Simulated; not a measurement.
Here is a job for the program.
Input:
```yaml
crystal:
  periodic: [false, false, false]
  atoms:
    - {symbol: Si, position_ang: [1.01104949, -0.27343022, 0.88647386]}
    - {symbol: H, position_ang: [1.94589771, -0.44022613, -0.29605972]}
    - {symbol: Cl, position_ang: [-0.94709357, 0.25107349, -0.71262201]}
basis:
  gaussian:
    orbitals: pcseg-1.json
hamiltonian:
  xc: {name: B2PLYP}
total_charge: -1
magnetization: {spin_polarized: true, initial_magnetization: 1}
```
The basis file holds pcseg-1 in the JSON format of the Basis Set Exchange.

**Question.** What is the computed MP2 correlation energy (B2PLYP/pcseg-1)?

**Answer.** -0.2523 Eh

**Question.** Predict the SCF-reference <S^2> from B2PLYP/pcseg-1.

**Answer.** 0.757

**Question.** Predict the total energy from B2PLYP/pcseg-1.

**Answer.** -749.9962 Eh

**Question.** Estimate the number of basis functions that B2PLYP/pcseg-1 returns for this input.

**Answer.** 41

A gas-phase anion may not be bound at this level; its values then depend on the basis.
